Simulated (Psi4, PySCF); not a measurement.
CH₇GaO₃ (SMILES O.[CH3][Ga]([OH])[OH]), singlet, geometry from GFN2-xTB (such geometries of metal compounds can be far from the true shape) (in this run its highest filled SCF level lies above zero, so its values depend strongly on the basis, on diffuse functions most of all), atoms displaced at random by about 0.08 Å a coordinate. Base run: TPSS/STO-3G, gradient run with PySCF.

PySCF was given this input:
```python
from pyscf import gto, scf, dft

mol = gto.Mole()
mol.atom = '''
    Ga    0.12475593   -0.15586018   -0.11063931
    C     1.67106799    1.40449634   -0.53440504
    H     2.22395740    1.01624663   -1.27520077
    H     2.13191668    1.50191823    0.16472544
    H     1.09635252    2.32708926   -0.88307833
    O     0.13353119   -1.56467483    0.87636410
    H     1.13921219   -2.04767768    0.77951396
    O    -1.36303473   -0.28815844   -1.27776492
    H    -1.11687713   -0.31209279   -2.16457689
    O    -1.07260987    0.67360675    1.53099071
    H    -1.09230237   -0.21781237    1.84413713
    H    -2.03597025    0.64276769    0.88097180
'''
mol.basis = 'sto-3g'
mol.verbose = 3
mol.build()

mf = dft.RKS(mol)
mf.xc = 'tpss'
mf.kernel()
g = mf.nuc_grad_method()
grad = g.kernel()
```

Programs used: Psi4, PySCF; a row that names a program was run with it.

The coordinate followed is y of atom 4.

Variants of this job, named by their change:

```json
[
 {"change": "base", "dE/dx (Eh/bohr)": "-0.057772", "net force (Eh/bohr)": "0.000099", "outcome": "converged"},
 {"change": "finite difference step (bohr) = 0.05; conv_tol = 1e-11", "dE/dx (Eh/bohr)": "-", "net force (Eh/bohr)": "-", "outcome": "not converged"},
 {"change": "finite difference step (bohr) = 1e-3; conv_tol = 1e-11", "dE/dx (Eh/bohr)": "-0.057775", "net force (Eh/bohr)": "-", "outcome": "converged"},
 {"change": "density fitting = on; auxbasis_response = off", "dE/dx (Eh/bohr)": "-", "net force (Eh/bohr)": "-", "outcome": "not converged"},
 {"change": "finite difference step (bohr) = 0.01; conv_tol = 1e-11", "dE/dx (Eh/bohr)": "-0.057769", "net force (Eh/bohr)": "-", "outcome": "converged"},
 {"change": "grids.level = 1; grid_response = off", "dE/dx (Eh/bohr)": "-", "net force (Eh/bohr)": "-", "outcome": "not converged"},
 {"change": "grids.level = 0; grid_response = off", "dE/dx (Eh/bohr)": "-0.057978", "net force (Eh/bohr)": "0.028851", "outcome": "converged"},
 {"change": "grids.level = 0; grid_response = on", "dE/dx (Eh/bohr)": "-0.058676", "net force (Eh/bohr)": "0.000000", "outcome": "converged"},
 {"change": "conv_tol = 1e-4", "dE/dx (Eh/bohr)": "-0.057866", "net force (Eh/bohr)": "0.000098", "outcome": "converged"},
 {"change": "finite difference step (bohr) = 1e-5; conv_tol = 1e-11", "dE/dx (Eh/bohr)": "-0.057778", "net force (Eh/bohr)": "-", "outcome": "converged"},
 {"change": "code = psi4", "dE/dx (Eh/bohr)": "-0.057774", "net force (Eh/bohr)": "0.000946", "outcome": "converged"},
 {"change": "grid_response = on", "dE/dx (Eh/bohr)": "-0.057775", "net force (Eh/bohr)": "0.000000", "outcome": "converged"}
]
```

The net force is zero for an exact gradient.
